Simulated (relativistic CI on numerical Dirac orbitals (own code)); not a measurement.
**Level scheme of At⁷⁶⁺**

Calculated at this level of theory: Dirac-Coulomb-Breit CI, orbitals from a KLI potential per configuration, model QED, unscaled Slater integrals (own radial code, finite nucleus).

Configuration list (outside the closed core 1s2): 2s2.2p5, 2s.2p6, 2s2.2p4.3s, 2p6.3s, 2s2.2p4.3p, 2p6.3p, 2s2.2p4.3d, 2p6.3d, 2s.2p5.3s, 2s.2p5.3p, 2s.2p5.3d, 2s2.2p4.4s, 2s2.2p4.4p, 2s2.2p4.4d, 2s2.2p4.4f, 2s2.2p3.3s2. Levels of other configurations are missing.

The lowest level is 2s2.2p5 2P°_3/2, with 100 % of that term; Hund's rules for 2s2.2p5 give 2P° with J = 3/2, in agreement.

```tsv
No.	Configuration	Term	J	E (10³ cm⁻¹)	%	Next component (%)	jj configuration (%)
1	2s2.2p5	2P°	3/2	0	100		2p3/2^3 (100)
2	2s2.2p5	2P°	1/2	21493	100		2p1/2 2p3/2^4 (100)
3	2s.2p6	2S	1/2	26334	100		2s (100)
4	2s2.2p4.3s	4P	5/2	90214	68	32 2D	2p3/2^2 3s (100)
5	2s2.2p4.3s	2P	3/2	90322	56	33 2D	2p3/2^2 3s (100)
6	2s2.2p4.3s	2S	1/2	90864	66	23 4P	2p3/2^2 3s (100)
7	2s2.2p4.3p	4P°	3/2	91602	31	26 2P°	2p3/2^2 3p1/2 (100)
8	2s2.2p4.3p	2D°	5/2	91611	37	26 4D°	2p3/2^2 3p1/2 (100)
9	2s2.2p4.3p	2P°	1/2	92213	74	19 4D°	2p3/2^2 3p1/2 (100)
10	2s2.2p4.3p	4D°	7/2	97687	68	32 2F°	2p3/2^2 3p3/2 (100)
11	2s2.2p4.3p	2D°	5/2	97691	51	39 4P°	2p3/2^2 3p3/2 (100)
12	2s2.2p4.3p	2P°	1/2	97700	51	37 2S°	2p3/2^2 3p3/2 (100)
13	2s2.2p4.3p	2P°	3/2	98178	48	28 2D°	2p3/2^2 3p3/2 (100)
14	2s2.2p4.3p	2P°	3/2	98437	71	12 4D°	2p3/2^2 3p3/2 (100)
15	2s2.2p4.3d	4D	3/2	99099	32	31 2D	2p3/2^2 3d3/2 (100)
16	2s2.2p4.3d	2F	7/2	99109	38	29 2G	2p3/2^2 3d3/2 (100)
17	2s2.2p4.3d	4D	5/2	99115	33	28 2F	2p3/2^2 3d3/2 (99)
18	2s2.2p4.3d	4P	1/2	99153	52	25 2P	2p3/2^2 3d3/2 (100)
19	2s2.2p4.3d	2D	3/2	99732	70	17 4F	2p3/2^2 3d3/2 (99)
20	2s2.2p4.3d	2F	7/2	100465	50	40 4D	2p3/2^2 3d5/2 (100)
21	2s2.2p4.3d	4F	9/2	100467	67	33 2G	2p3/2^2 3d5/2 (100)
22	2s2.2p4.3d	2P	1/2	100607	63	22 2S	2p3/2^2 3d5/2 (100)
23	2s2.2p4.3d	2D	5/2	100837	52	20 4P	2p3/2^2 3d5/2 (99)
24	2s2.2p4.3d	2P	3/2	100845	47	32 2D	2p3/2^2 3d5/2 (99)
25	2s2.2p4.3d	2D	5/2	101214	70	10 4D	2p3/2^2 3d5/2 (100)
26	2s2.2p4.3s	4P	3/2	111832	88	11 2P	2p1/2 2p3/2^3 3s (100)
27	2s2.2p4.3s	2P	1/2	111927	67	33 4P	2p1/2 2p3/2^3 3s (100)
28	2s2.2p4.3s	2D	5/2	111991	68	32 4P	2p1/2 2p3/2^3 3s (100)
29	2s2.2p4.3s	2D	3/2	112058	66	33 2P	2p1/2 2p3/2^3 3s (100)
30	2s2.2p4.3p	4P°	1/2	113160	51	27 4D°	2p1/2 2p3/2^3 3p1/2 (100)
31	2s2.2p4.3p	4D°	3/2	113210	54	22 2D°	2p1/2 2p3/2^3 3p1/2 (100)
32	2s2.2p4.3p	2F°	5/2	113315	52	30 2D°	2p1/2 2p3/2^3 3p1/2 (100)
33	2s2.2p4.3p	2P°	3/2	113772	46	25 2D°	2p1/2 2p3/2^3 3p1/2 (100)
34	2s.2p5.3s	4P°	5/2	115982	100		2s 2p3/2^3 3s (100)
35	2s.2p5.3s	2P°	3/2	116263	72	27 4P°	2s 2p3/2^3 3s (99)
36	2s.2p5.3s	2P°	1/2	116909	87	12 4P°	2s 2p3/2^3 3s (99)
37	2s.2p5.3s	2P°	3/2	117003	80	19 4P°	2s 2p3/2^3 3s (99)
38	2s.2p5.3p	4P	3/2	117422	44	29 4S	2s 2p3/2^3 3p1/2 (100)
39	2s.2p5.3p	2D	5/2	117423	44	39 4D	2s 2p3/2^3 3p1/2 (100)
40	2s.2p5.3p	2P	1/2	118256	42	30 2S	2s 2p3/2^3 3p1/2 (100)
41	2s.2p5.3p	2D	3/2	118267	58	20 4D	2s 2p3/2^3 3p1/2 (100)
42	2s2.2p4.3p	4D°	5/2	119301	55	31 4P°	2p1/2 2p3/2^3 3p3/2 (100)
43	2s2.2p4.3p	2P°	1/2	119348	38	28 4P°	2p1/2 2p3/2^3 3p3/2 (100)
44	2s2.2p4.3p	2D°	3/2	119360	54	24 4P°	2p1/2 2p3/2^3 3p3/2 (100)
45	2s2.2p4.3p	2F°	7/2	119433	67	32 4D°	2p1/2 2p3/2^3 3p3/2 (100)
46	2s2.2p4.3p	2P°	3/2	119509	41	29 2D°	2p1/2 2p3/2^3 3p3/2 (99)
47	2s2.2p4.3p	2D°	5/2	119560	69	14 2F°	2p1/2 2p3/2^3 3p3/2 (100)
48	2s2.2p4.3p	2P°	1/2	120103	87	8 4D°	2p1/2 2p3/2^3 3p3/2 (100)
49	2s2.2p4.3d	4D	1/2	120650	81	16 2P	2p1/2 2p3/2^3 3d3/2 (100)
50	2s2.2p4.3d	4F	3/2	120756	38	29 4D	2p1/2 2p3/2^3 3d3/2 (99)
51	2s2.2p4.3d	4F	5/2	120796	57	23 2F	2p1/2 2p3/2^3 3d3/2 (100)
52	2s2.2p4.3d	2G	7/2	120838	61	24 2F	2p1/2 2p3/2^3 3d3/2 (100)
53	2s2.2p4.3d	4P	1/2	121024	34	34 2P	2p1/2 2p3/2^3 3d3/2 (99)
54	2s2.2p4.3d	2F	5/2	121042	47	32 2D	2p1/2 2p3/2^3 3d3/2 (100)
55	2s2.2p4.3d	2D	3/2	121091	35	33 2P	2p1/2 2p3/2^3 3d3/2 (99)
56	2s2.2p4.3d	4D	7/2	122071	44	41 4F	2p1/2 2p3/2^3 3d5/2 (99)
57	2s2.2p4.3d	2F	5/2	122206	46	30 4P	2p1/2 2p3/2^3 3d5/2 (100)
58	2s2.2p4.3d	2P	3/2	122206	47	20 4P	2p1/2 2p3/2^3 3d5/2 (100)
59	2s2.2p4.3d	2G	9/2	122232	67	33 4F	2p1/2 2p3/2^3 3d5/2 (100)
60	2s2.2p4.3d	2D	5/2	122328	62	21 4P	2p1/2 2p3/2^3 3d5/2 (99)
61	2s2.2p4.3d	2F	7/2	122387	74	12 4F	2p1/2 2p3/2^3 3d5/2 (100)
62	2s2.2p4.3d	2D	3/2	122605	63	23 2P	2p1/2 2p3/2^3 3d5/2 (99)
63	2s2.2p4.3d	2P	1/2	122655	62	35 2S	2p1/2 2p3/2^3 3d5/2 (98)
64	2s.2p5.3p	4D	7/2	123478	99		2s 2p3/2^3 3p3/2 (99)
65	2s.2p5.3p	2P	3/2	123556	56	30 4S	2s 2p3/2^3 3p3/2 (100)
66	2s.2p5.3p	4P	5/2	123619	57	40 2D	2s 2p3/2^3 3p3/2 (99)
67	2s.2p5.3p	2P	1/2	123836	46	43 2S	2s 2p3/2^3 3p3/2 (100)
68	2s.2p5.3p	2D	5/2	124367	69	20 4D	2s 2p3/2^3 3p3/2 (100)
69	2s.2p5.3p	2P	3/2	124438	53	29 2D	2s 2p3/2^3 3p3/2 (100)
70	2s.2p5.3p	2S	1/2	124737	56	22 2P	2s 2p3/2^3 3p3/2 (100)
```

Energies count from the lowest computed level; ° marks odd parity. Filled j subshells are mostly left out of the jj labels.

The mean weight of the leading LS term, summed over parents, in these 70 levels is 60 %, and that of the leading jj configuration (from the same eigenvectors) 100 %, so jj coupling describes them better and the LS labels are nominal.

At this charge energies of transitions that change n are usually good to better than 1 %, and those within a shell (Δn = 0) to a few per cent.

LS names give the leading component of a level, which can be under half, so a name can repeat, a term be missing and a line seem to break the LS rules.

Cost: the run behind this took 0.67 s of wall time on one thread (processor not recorded).
